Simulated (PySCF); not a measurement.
Precursor series Zr Cl-CH3. All species are isolated molecules in the gas phase. One relaxed conformer stands for each flexible species; it need not be the lowest.

Level of theory: TPSSh-D3(BJ)/def2-TZVP // BP86-D3(BJ)/def2-SVP run with PySCF 2.14.0. 

| species | LUMO (eV) | coordination number |
|---|---|---|
| 0 of 4 Cl replaced by CH3 ([Zr(Cl)4]) | -3.21 | 4 |
| 2 of 4 Cl replaced by CH3 ([Zr(Cl)2(CH3)2]) | -2.40 | 4 |
| 3 of 4 Cl replaced by CH3 | [?] | 4 |
| 4 of 4 Cl replaced by CH3 ([Zr(CH3)4]) | [?] | 4 |

Task: Complete the blanks.

Result: 
- 3 of 4 Cl replaced by CH3, LUMO (eV): -1.96
- 4 of 4 Cl replaced by CH3 ([Zr(CH3)4]), LUMO (eV): -1.24
